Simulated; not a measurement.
Total energies of [Cu(C2H2)2]+ (C4H4Cu⁺) from the program at PBE-D4/def2-TZVP, gas phase (1 Eh = 27.2114 eV = 2625.5 kJ/mol). The reference geometry is relaxed at B3LYP-D4/def2-SVP.

```xyz
9

Cu    0.000    0.000    0.000
C    -1.989   -0.267   -0.636
C    -1.267   -0.736   -1.512
H    -2.762    0.096    0.031
H    -0.782   -1.188   -2.369
C     1.615   -0.047    1.350
C     1.641    1.050    0.798
H     1.736   -0.957    1.925
H     1.808    2.049    0.413
```

| state | geometry | energy (Eh) |
| --- | --- | --- |
| charge 1 singlet | reference | -1794.61367 |
| charge 2 doublet | reference | -1794.04609 |
| charge 0 doublet | reference | -1794.77686 |

Work out the vertical ionisation energy to the doublet.

E(charge 2 doublet) − E(charge 1 singlet) = -1794.04609 − (-1794.61367) = 0.56758 Eh = 15.44 eV. For comparison, −ε of the highest occupied level is 11.95 eV at this level, 3.49 eV less.

Work out the vertical electron affinity, to the doublet.

E(charge 1 singlet) − E(charge 0 doublet) = -1794.61367 − (-1794.77686) = 0.16319 Eh = 4.44 eV.

Give the fundamental gap IE − EA, the Mulliken electronegativity (IE + EA)/2 and the hardness (IE − EA)/2.

From the values in Eh: IE − EA = 0.56758 − 0.16319 = 0.40439 Eh = 11.00 eV; (IE + EA)/2 = 9.94 eV; (IE − EA)/2 = 5.50 eV. The HOMO–LUMO gap of the same run is 4.82 eV, 6.18 eV smaller than the fundamental gap.

At PBE-D4/def2-TZVP the gap within one spin of the charge 2 doublet nearly closes, so an electron or hole may be smeared out by delocalisation error. At PBE-D4/def2-TZVP the gap within one spin of the charge 0 doublet nearly closes, so an electron or hole may be smeared out by delocalisation error.

Run times: 3 timed runs behind this (PBE-D4/def2-TZVP single point; inputs of 9 atoms) took 1 to 4.4 s of wall time each, on 4 threads of Intel Xeon Platinum 8581C. Launch command: `dft run in.yaml --threads 4 --pin off --events-out ev --progress --plain --max-ram 3916MiB`. The hosts were shared, so the times are rough. The program was a development build.
